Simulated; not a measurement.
`BCOC(F)F` + `O[SiH](O)[SiH3]` → `BO[SiH](O)[SiH3]` + `COC(F)F`  (ligand exchange at a B–C bond)

Calculated with an electronic-structure code (gas phase, PBE0-D4/def2-TZVP geometries, no zero-point term in ΔE). CCSD(T)/CBS adds triple-zeta CCSD(T) − MP2 to the extrapolated MP2 energy (def2 sets, frozen cores). This one scheme is used for every species. DFT in def2-TZVPP. One conformer a species, not always the lowest.

```csv
species,B2PLYP energy (Eh)
`BCOC(F)F`,-378.85587
`O[SiH](O)[SiH3]`,-732.88200
`BO[SiH](O)[SiH3]`,-758.33969
`COC(F)F`,-353.45268
```

Work out ΔE.

ΔE = (-758.33969) + (-353.45268) − (-378.85587) − (-732.88200) = -0.05450 Eh = -34.2 kcal/mol. CCSD(T)/CBS gives -33.6 kcal/mol.

Largest T1 diagnostic among the species: 0.014.

In def2-TZVPP, CCSD(T) changes the Hartree–Fock value by +1.8 kcal/mol (the triples alone add −0.0 kcal/mol) and MP2 changes it by +1.6 kcal/mol.

Wall times of runs on species here: CCSD(T)/def2-TZVPP single point (4 runs), 2.6 s to 3.4 min each. They ran on 2 to 4 threads of AMD EPYC 7R13 or Arm Neoverse V2, plus one NVIDIA H100 GPU for 2 of the runs. Shared hosts and GPUs; development build.
